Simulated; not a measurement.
The numbers below are computed, except where a source is named.
The mean radii <r> (bohr) of the occupied orbitals of an atom or ion are listed with their occupations. Level of theory: Dirac Kohn-Sham, PBEsol, spin-unpolarised, spherical densities, finite nucleus; Fermi nuclear charge, rms radius of each element as measured or else 0.836 A^(1/3) + 0.57 fm (a radial shooting solver on a logarithmic mesh with Libxc functionals).

orbital  occ.      <r>
1s1/2       2  0.01125
2s1/2       2  0.04626
2p1/2       2  0.03663
2p3/2       4  0.04864
3s1/2       2   0.1214
3p1/2       2   0.1130
3p3/2       4   0.1344
3d3/2       4   0.1151
3d5/2       6   0.1211
4s1/2       2   0.2613
4p1/2       2   0.2576
4p3/2       4   0.2978
4d3/2       4   0.2904
4d5/2       6   0.3016
4f5/2       6   0.2827
4f7/2       8   0.2880
5s1/2       2   0.5259
5p1/2       2   0.5389
5p3/2       4   0.6223
5d3/2       4   0.6731
5d5/2       6   0.7008
6s1/2       2    1.144
6p1/2       2    1.259
6p3/2       4    1.531
5f5/2       6   0.9281
5f7/2       8   0.9579
7s1/2       2    3.025
6d3/2     0.4    2.345
6d5/2     0.6    2.519

Name the element and its charge. Open shells, if any, are shared by 2j + 1.

Answer. Z = 104, rutherfordium, charge +1: Rf+ in [Rn] 5f14 6d1 7s2. The 1s radius gives Z: for a bare nucleus <r> = (2 gamma + 1)/(2Z) with gamma = sqrt(1 - (Z/c)^2), 0.01107 bohr for Z = 104, and screening makes it slightly larger (0.01125 here). The occupations add up to 103, and the charge is Z minus that.

Time and hardware: the calculation behind this took 0.29 s of wall time on one thread (processor not recorded).
